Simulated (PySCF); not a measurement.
Someone meant to run BLYP/def2-SVP, TDA (PySCF) on HS, charge -1, singlet, at a GFN2-xTB geometry (a state made from the parent by changing its charge) (in this run its highest filled SCF level lies above zero, so its values depend strongly on the basis, on diffuse functions most of all).

Here is a job for PySCF.
```python
from pyscf import gto, scf, dft, tdscf

mol = gto.Mole()
mol.atom = '''
    S    -0.000000   -0.000000   -0.078642
    H     0.000000    0.000000    1.258266
'''
mol.basis = 'sto-3g'
mol.charge = -1
mol.spin = 0
mol.verbose = 3
mol.build()

mf = dft.RKS(mol)
mf.xc = 'blyp'
mf.kernel()
td = mf.TDA()
td.nstates = 5
td.kernel()
td.analyze()
```

It wrote (shortened):

```
converged SCF energy = -394.086208433584
Excitation energies (eV)
[  8.79165388   8.79165388  18.34058475  24.70475321 145.79490401]

** Singlet excitation energies and oscillator strengths **
Excited State   1:      8.79165 eV    141.02 nm  f=0.0159
Excited State   2:      8.79165 eV    141.02 nm  f=0.0159
Excited State   3:     18.34058 eV     67.60 nm  f=1.3313
Excited State   4:     24.70475 eV     50.19 nm  f=0.4500
Excited State   5:    145.79490 eV      8.50 nm  f=0.0043
```

Problem. Why isn't this the intended calculation, and what should change?

Solution. A minimal basis was used for excited states. The run ends without an error and gives excitation energies of 8.79, 8.79, 18.34, 24.70, 145.79 eV, where the correct input gives 4.87, 4.87, 10.20, 12.91, 12.91 eV. Mend: def2-SVP.
```diff
 '''
-mol.basis = 'sto-3g'
+mol.basis = 'def2-svp'
 mol.charge = -1
```
